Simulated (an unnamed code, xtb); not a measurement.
## Isomers of C5H10Si2 in order of energy

11 gas-phase structures of C5H10Si2, from a drawn sample of its isomers (lower ones may exist). Each was relaxed with GFN2-xTB; where two conformers were screened, the lower at r2SCAN-D4/def2-SVP//GFN2-xTB is listed:

A. `C=CC#C[SiH2]C[SiH3]`, a singlet
B. `CC#C[SiH]1C[SiH2]C1`, a singlet
C. `C=C[C@H]1C=C[SiH2][SiH2]1`, a singlet
D. `C=C(C)[SiH2]C#C[SiH3]`, a singlet
E. `C#C[Si@@H]1C[SiH2][C@H]1C`, a singlet
F. `C=C[Si@@H]1C=C[SiH2]C1`, a singlet
G. `C=C1C/C(=C\[SiH3])[SiH2]1`, a singlet
H. `C#C[SiH2][SiH2]CC=C`, a singlet
I. `C=CC#C[SiH2][SiH2]C`, a singlet
J. `CC#C[SiH2]/C=C/[SiH3]`, a singlet
K. `CC#CC1[SiH2]C[SiH2]1`, a singlet

Problem. Estimate their order in r2SCAN-D4/def2-SVP//GFN2-xTB energy at these geometries, lowest first.

Solution. Calculated order at r2SCAN-D4/def2-SVP//GFN2-xTB: F (0.000), B (0.540), C (0.652), E (1.066), K (1.146), A (1.389), I (1.431), D (1.498), G (1.628), J (1.660), H (1.889) eV. Less than 1 kcal/mol parts A and I; G and J, so the order within those pairs means little.

Energies above the lowest of each column, in eV; the last columns are at r2SCAN-D4/def2-SVP geometries and were run for some of them only (a dash: not run or not comparable):

| structure | GFN2-xTB | HF/STO-3G | r2SCAN-D4/def2-SVP//GFN2-xTB | r2SCAN-D4/def2-SVP | CCSD(T)/def2-SVP + ΔMP2/def2-TZVPP |
| --- | --- | --- | --- | --- | --- |
| F | 0.458 | 0.000 | 0.000 | 0.000 | 0.000 |
| B | 0.616 | 0.184 | 0.540 | 0.474 | 0.485 |
| C | 0.000 | 0.805 | 0.652 | 0.620 | 0.801 |
| E | 1.034 | 0.600 | 1.066 | – | – |
| K | 0.391 | 0.784 | 1.146 | – | – |
| A | 0.612 | 1.782 | 1.389 | – | – |
| I | 0.869 | 1.616 | 1.431 | – | – |
| D | 0.576 | 1.574 | 1.498 | – | – |
| G | 0.232 | 1.753 | 1.628 | – | – |
| J | 0.688 | 1.785 | 1.660 | – | – |
| H | 1.204 | 2.078 | 1.889 | – | – |

CCSD(T)/def2-SVP + ΔMP2/def2-TZVPP puts F lowest of those it was run on; GFN2-xTB picks C. Flexible structures stand in one conformer each, not always the lowest. B keeps a small imaginary mode. Frequencies (GFN2-xTB) were run for B, C, F alone. The ΔMP2 step shifts differences by up to 0.300 eV, which makes them less sure. ΔMP2 is the change of the MP2 energy from the smaller to the larger basis.

Over these structures GFN2-xTB departs from r2SCAN-D4/def2-SVP//GFN2-xTB by 0.400 eV on average once a common shift is removed. The r2SCAN-D4/def2-SVP//GFN2-xTB energy: about 2.4 s on a shared host (unnamed code, xtb 6.7.1).

Hardware used for the timed runs behind this: 4 threads of Arm Neoverse V2. The machines were shared with other jobs. The unnamed code was a development build.
